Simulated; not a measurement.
**Nudged elastic band run: BrH₇N₂Si**

input.yaml

```yaml
crystal:
  periodic: [false, false, false]
  atoms:
    - { symbol: Si, position_ang: [-0.816366, -0.508068, -0.156958] }
    - { symbol: "N", position_ang: [0.497157, -0.381567, 1.125559] }
    - { symbol: H, position_ang: [-0.396896, -1.751851, -0.884299] }
    - { symbol: H, position_ang: [-2.156613, -0.716044, 0.487371] }
    - { symbol: "N", position_ang: [-0.783791, 1.03583, -0.897878] }
    - { symbol: H, position_ang: [1.477367, -0.009503, 0.423295] }
    - { symbol: Br, position_ang: [2.581554, 0.498002, -0.848642] }
    - { symbol: H, position_ang: [0.331635, 0.344238, 1.837342] }
    - { symbol: H, position_ang: [0.764549, -1.260046, 1.592066] }
    - { symbol: H, position_ang: [0.110864, 1.309481, -1.335719] }
    - { symbol: H, position_ang: [-1.60936, 1.439427, -1.341937] }
magnetization:
  spin_polarized: true
basis:
  gaussian: { orbitals: def2-SVP }
hamiltonian:
  xc: pbe
  dispersion: d4
neb:
  order_check: false
  images: 5
  f_tol: 0.03
  max_iterations: 60
  final_atoms:
    - { symbol: Si, position_ang: [-0.47270515, -0.82781727, -1.3202792] }
    - { symbol: "N", position_ang: [0.89509847, 0.37466521, 2.12632344] }
    - { symbol: H, position_ang: [-1.01846317, -0.96351425, -2.70741128] }
    - { symbol: H, position_ang: [-0.98001272, -1.88270547, -0.38613766] }
    - { symbol: "N", position_ang: [-0.91343968, 0.72409529, -0.69552154] }
    - { symbol: H, position_ang: [1.33731463, 0.01204221, 1.27132389] }
    - { symbol: Br, position_ang: [1.77133168, -1.19513845, -1.46517003] }
    - { symbol: H, position_ang: [0.73545316, 1.38044013, 1.99461855] }
    - { symbol: H, position_ang: [-0.02138294, -0.07886297, 2.22061667] }
    - { symbol: H, position_ang: [-0.76570537, 1.54342527, -1.29293692] }
    - { symbol: H, position_ang: [-0.5673889, 0.91326931, 0.25477407] }
  initial_path:
    images:
      - { positions_ang: [[-0.816366, -0.508068, -0.156958], [0.497157, -0.381567, 1.125559], [-0.396896, -1.751851, -0.884299], [-2.156613, -0.716044, 0.487371], [-0.783791, 1.03583, -0.897878], [1.477367, -0.009503, 0.423295], [2.581554, 0.498002, -0.848642], [0.331635, 0.344238, 1.837342], [0.764549, -1.260046, 1.592066], [0.110864, 1.309481, -1.335719], [-1.60936, 1.439427, -1.341937]] }
      - { positions_ang: [[-0.71284784, -0.48749059, -0.25043066], [0.5153586, -0.38661945, 1.21785623], [-0.32884561, -1.73287917, -0.95934524], [-2.02612748, -0.70626371, 0.42409871], [-0.79397026, 1.06495907, -0.94127585], [1.56351772, -0.06566265, 0.56012473], [2.40654726, 0.36331965, -0.93682204], [0.32613245, 0.35888905, 1.88807601], [0.69559057, -1.25745853, 1.70651961], [0.01518318, 1.40907019, -1.4362031], [-1.66043858, 1.44003515, -1.2723984]] }
      - { positions_ang: [[-0.60932967, -0.46691318, -0.34390332], [0.53356019, -0.3916719, 1.31015346], [-0.26079522, -1.71390735, -1.03439147], [-1.89564197, -0.69648342, 0.36082642], [-0.80414953, 1.09408814, -0.98467371], [1.64966843, -0.1218223, 0.69695445], [2.23154052, 0.22863731, -1.02500207], [0.3206299, 0.37354009, 1.93881001], [0.62663214, -1.25487107, 1.82097322], [-0.08049764, 1.50865938, -1.53668719], [-1.71151717, 1.4406433, -1.2028598]] }
      - { positions_ang: [[-0.50581151, -0.44633577, -0.43737598], [0.55176179, -0.39672435, 1.40245069], [-0.19274483, -1.69493552, -1.10943771], [-1.76515645, -0.68670313, 0.29755413], [-0.81432879, 1.12321721, -1.02807156], [1.73581915, -0.17798194, 0.83378418], [2.05653379, 0.09395496, -1.11318211], [0.31512735, 0.38819114, 1.98954402], [0.55767372, -1.2522836, 1.93542682], [-0.17617847, 1.60824857, -1.63717129], [-1.76259575, 1.44125146, -1.13332121]] }
      - { positions_ang: [[-0.49477606, -0.57349627, -0.73167705], [0.66620735, -0.1395945, 1.64374161], [-0.46798428, -1.45112843, -1.64209557], [-1.50344187, -1.08537058, 0.06965687], [-0.84736575, 0.99017657, -0.91722155], [1.60298431, -0.11464056, 0.97963075], [1.96146642, -0.33574285, -1.23051141], [0.45523595, 0.7189408, 1.99123553], [0.36465483, -0.86114339, 2.03049011], [-0.37268743, 1.5866408, -1.5224265], [-1.36419347, 1.26525741, -0.67062278]] }
      - { positions_ang: [[-0.48374061, -0.70065677, -1.02597812], [0.78065291, 0.11753535, 1.88503252], [-0.74322372, -1.20732134, -2.17475343], [-1.2417273, -1.48403802, -0.15824039], [-0.88040272, 0.85713593, -0.80637154], [1.47014947, -0.05129917, 1.12547732], [1.86639905, -0.76544065, -1.34784072], [0.59534456, 1.04969047, 1.99292704], [0.17163595, -0.47000318, 2.12555339], [-0.5691964, 1.56503303, -1.40768171], [-0.96579118, 1.08926336, -0.20792436]] }
      - { positions_ang: [[-0.47270515, -0.82781727, -1.3202792], [0.89509847, 0.37466521, 2.12632344], [-1.01846317, -0.96351425, -2.70741128], [-0.98001272, -1.88270547, -0.38613766], [-0.91343968, 0.72409529, -0.69552154], [1.33731463, 0.01204221, 1.27132389], [1.77133168, -1.19513845, -1.46517003], [0.73545316, 1.38044013, 1.99461855], [-0.02138294, -0.07886297, 2.22061667], [-0.76570537, 1.54342527, -1.29293692], [-0.5673889, 0.91326931, 0.25477407]] }
```

Launched with:

```bash
$ dft run input.yaml --threads 4 --pin off --max-ram 5120MiB --backend cpu --events-out ev --progress --plain --runs-dir out
```

Output, in part (warnings, iteration lines, the closing report on the highest movable image, with atoms numbered from 0):

```
NEB end point (image 0): max|allowed force component| = 2.455e-2 eV/Å (the criterion of neb.relax_end_points is 1.000e-2)
NEB end point (image 6): max|allowed force component| = 1.753e-2 eV/Å (the criterion of neb.relax_end_points is 1.000e-2)
NEB iter   1: max|band force component| = 5.811e1 eV/Å  barrier→ = 11.5241 eV  barrier← = 11.5949 eV  Δτ_max = 0.2000 Å  (208 SCF iters)
NEB iter   2: max|band force component| = 1.200e1 eV/Å  barrier→ = 2.2347 eV  barrier← = 2.3055 eV  Δτ_max = 0.2000 Å  (159 SCF iters)
NEB iter   3: max|band force component| = 6.074e0 eV/Å  barrier→ = 0.9380 eV  barrier← = 1.0088 eV  Δτ_max = 0.2000 Å  (158 SCF iters)
NEB iter   4: max|band force component| = 2.394e0 eV/Å  barrier→ = 0.4304 eV  barrier← = 0.5012 eV  Δτ_max = 0.1990 Å  (151 SCF iters)
NEB iter   5: max|band force component| = 1.388e0 eV/Å  barrier→ = 0.4426 eV  barrier← = 0.5134 eV  Δτ_max = 0.1955 Å  (145 SCF iters)
NEB iter   6: max|band force component| = 5.619e-1 eV/Å  barrier→ = 0.3985 eV  barrier← = 0.4693 eV  Δτ_max = 0.1969 Å  (152 SCF iters)
NEB iter   7: max|band force component| = 1.279e0 eV/Å  barrier→ = 0.3237 eV  barrier← = 0.3945 eV  Δτ_max = 0.0999 Å  (146 SCF iters)
NEB iter   8: max|band force component| = 1.094e0 eV/Å  barrier→ = 0.2975 eV  barrier← = 0.3683 eV  Δτ_max = 0.1009 Å  (146 SCF iters)
NEB iter   9: max|band force component| = 4.985e-1 eV/Å  barrier→ = 0.2839 eV  barrier← = 0.3547 eV  CI = image 3  Δτ_max = 0.1972 Å  (150 SCF iters)
NEB iter  10: max|band force component| = 4.171e-1 eV/Å  barrier→ = 0.3648 eV  barrier← = 0.4356 eV  CI = image 3  Δτ_max = 0.1050 Å  (148 SCF iters)
NEB iter  11: max|band force component| = 1.822e-1 eV/Å  barrier→ = 0.3543 eV  barrier← = 0.4251 eV  CI = image 3  Δτ_max = 0.1001 Å  (145 SCF iters)
NEB iter  12: max|band force component| = 2.701e-1 eV/Å  barrier→ = 0.3332 eV  barrier← = 0.4040 eV  CI = image 3  Δτ_max = 0.0510 Å  (147 SCF iters)
NEB iter  13: max|band force component| = 1.697e-1 eV/Å  barrier→ = 0.3222 eV  barrier← = 0.3930 eV  CI = image 3  Δτ_max = 0.0509 Å  (144 SCF iters)
NEB iter  14: max|band force component| = 1.601e-1 eV/Å  barrier→ = 0.3090 eV  barrier← = 0.3798 eV  CI = image 3  Δτ_max = 0.0510 Å  (147 SCF iters)
NEB iter  15: max|band force component| = 1.858e-1 eV/Å  barrier→ = 0.2946 eV  barrier← = 0.3654 eV  CI = image 3  Δτ_max = 0.0509 Å  (143 SCF iters)
NEB iter  16: max|band force component| = 1.757e-1 eV/Å  barrier→ = 0.2818 eV  barrier← = 0.3526 eV  CI = image 3  Δτ_max = 0.1008 Å  (145 SCF iters)
NEB iter  17: max|band force component| = 1.359e-1 eV/Å  barrier→ = 0.2820 eV  barrier← = 0.3528 eV  CI = image 3  Δτ_max = 0.0631 Å  (146 SCF iters)
NEB iter  18: max|band force component| = 1.644e-1 eV/Å  barrier→ = 0.2859 eV  barrier← = 0.3567 eV  CI = image 3  Δτ_max = 0.0317 Å  (148 SCF iters)
NEB iter  19: max|band force component| = 1.190e-1 eV/Å  barrier→ = 0.2826 eV  barrier← = 0.3534 eV  CI = image 3  Δτ_max = 0.0425 Å  (149 SCF iters)
NEB iter  20: max|band force component| = 5.273e-2 eV/Å  barrier→ = 0.2784 eV  barrier← = 0.3493 eV  CI = image 3  Δτ_max = 0.0436 Å  (144 SCF iters)
NEB iter  21: max|band force component| = 7.705e-2 eV/Å  barrier→ = 0.2774 eV  barrier← = 0.3483 eV  CI = image 3  Δτ_max = 0.0220 Å  (139 SCF iters)
NEB iter  22: max|band force component| = 1.838e-2 eV/Å  barrier→ = 0.2768 eV  barrier← = 0.3476 eV  CI = image 3  Δτ_max = 0.0285 Å  (140 SCF iters)
NEB iter  23: max|band force component| = 5.773e-2 eV/Å  barrier→ = 0.2762 eV  barrier← = 0.3470 eV  CI = image 3  Δτ_max = 0.0437 Å  (30 SCF iters)
NEB iter  24: max|band force component| = 3.345e-2 eV/Å  barrier→ = 0.2755 eV  barrier← = 0.3463 eV  CI = image 3  Δτ_max = 0.0438 Å  (142 SCF iters)
NEB iter  25: max|band force component| = 5.273e-2 eV/Å  barrier→ = 0.2746 eV  barrier← = 0.3454 eV  CI = image 3  Δτ_max = 0.0219 Å  (146 SCF iters)
NEB iter  26: max|band force component| = 2.550e-2 eV/Å  barrier→ = 0.2742 eV  barrier← = 0.3450 eV  CI = image 3  Δτ_max = 0.0436 Å  (147 SCF iters)
NEB iter  27: max|band force component| = 5.772e-2 eV/Å  barrier→ = 0.2736 eV  barrier← = 0.3444 eV  CI = image 3  Δτ_max = 0.0438 Å  (29 SCF iters)
NEB iter  28: max|band force component| = 6.019e-2 eV/Å  barrier→ = 0.2732 eV  barrier← = 0.3440 eV  CI = image 3  Δτ_max = 0.0219 Å  (147 SCF iters)
NEB iter  29: max|band force component| = 2.292e-2 eV/Å  barrier→ = 0.2730 eV  barrier← = 0.3438 eV  CI = image 3  Δτ_max = 0.0196 Å  (149 SCF iters)
NEB iter  30: max|band force component| = 3.116e-2 eV/Å  barrier→ = 0.2729 eV  barrier← = 0.3437 eV  CI = image 3  Δτ_max = 0.0438 Å  (29 SCF iters)
NEB iter  31: max|band force component| = 4.542e-2 eV/Å  barrier→ = 0.2728 eV  barrier← = 0.3436 eV  CI = image 3  Δτ_max = 0.0219 Å  (147 SCF iters)
NEB iter  32: max|band force component| = 3.175e-2 eV/Å  barrier→ = 0.2728 eV  barrier← = 0.3436 eV  CI = image 3  Δτ_max = 0.0219 Å  (151 SCF iters)
NEB iter  33: max|band force component| = 2.696e-2 eV/Å  barrier→ = 0.2727 eV  barrier← = 0.3436 eV  CI = image 3  Δτ_max = 0.0000 Å  (293 SCF iters)
Total energy: -80987.94968401 eV, -2976.2522552836 hartree
Atom 0 at    -0.336257    -0.518404    -0.550549 Å, force     0.000756     0.001472     0.000313 eV/Å
Atom 1 at     0.571375    -0.211506     1.360916 Å, force    -0.001002    -0.004855    -0.001149 eV/Å
Atom 2 at    -0.617551    -1.459278    -1.707932 Å, force     0.000660    -0.000693     0.000261 eV/Å
Atom 3 at    -1.496317    -0.963719     0.344525 Å, force     0.000737     0.001404    -0.000150 eV/Å
Atom 4 at    -0.619869     1.190745    -0.824609 Å, force    -0.001048     0.000067    -0.002882 eV/Å
Atom 5 at     1.314596     0.488297     1.217984 Å, force    -0.001196     0.001989     0.000316 eV/Å
Atom 6 at     2.012571    -0.679087    -1.141514 Å, force    -0.000893    -0.000250    -0.000851 eV/Å
Atom 7 at    -0.120185     0.149489     2.035005 Å, force     0.000448     0.001306     0.001010 eV/Å
Atom 8 at     1.016355    -1.052050     1.756904 Å, force     0.000385     0.000506     0.000201 eV/Å
Atom 9 at    -0.118453     1.587076    -1.625768 Å, force     0.000974    -0.000412     0.001649 eV/Å
Atom 10 at    -1.606165     1.468335    -0.864761 Å, force     0.000180    -0.000534     0.001280 eV/Å
Dipole moment:    -0.273612     0.341778     0.837006 e Å
```

The run converged. The band force fell under the threshold earlier too, but the program's further tests of the path sent the band on. A vibrational analysis at the climbing image gives one clearly imaginary mode, 181i cm⁻¹: a first-order saddle point. The orbitals were unrestricted but ended closed-shell.

Final band (atoms are numbered from 1 in the order of the input):

```json
{"image": "0", "path coordinate (Å)": "0.00", "energy (eV)": "0.000", "Si1–N2 (Å)": "1.84", "Si1–Br7 (Å)": "3.61"}
{"image": "1", "path coordinate (Å)": "0.91", "energy (eV)": "0.049", "Si1–N2 (Å)": "1.91", "Si1–Br7 (Å)": "3.05"}
{"image": "2", "path coordinate (Å)": "1.82", "energy (eV)": "0.134", "Si1–N2 (Å)": "2.00", "Si1–Br7 (Å)": "2.59"}
{"image": "3", "path coordinate (Å)": "2.73", "energy (eV)": "0.273", "Si1–N2 (Å)": "2.14", "Si1–Br7 (Å)": "2.43"}
{"image": "4", "path coordinate (Å)": "4.25", "energy (eV)": "-0.022", "Si1–N2 (Å)": "2.66", "Si1–Br7 (Å)": "2.32"}
{"image": "5", "path coordinate (Å)": "5.76", "energy (eV)": "-0.043", "Si1–N2 (Å)": "3.69", "Si1–Br7 (Å)": "2.28"}
{"image": "6", "path coordinate (Å)": "7.28", "energy (eV)": "-0.071", "Si1–N2 (Å)": "3.90", "Si1–Br7 (Å)": "2.28"}
```

The run took 7.8 min on 4 threads of Arm Neoverse N1 (shared host), peak memory 0.22 GiB.
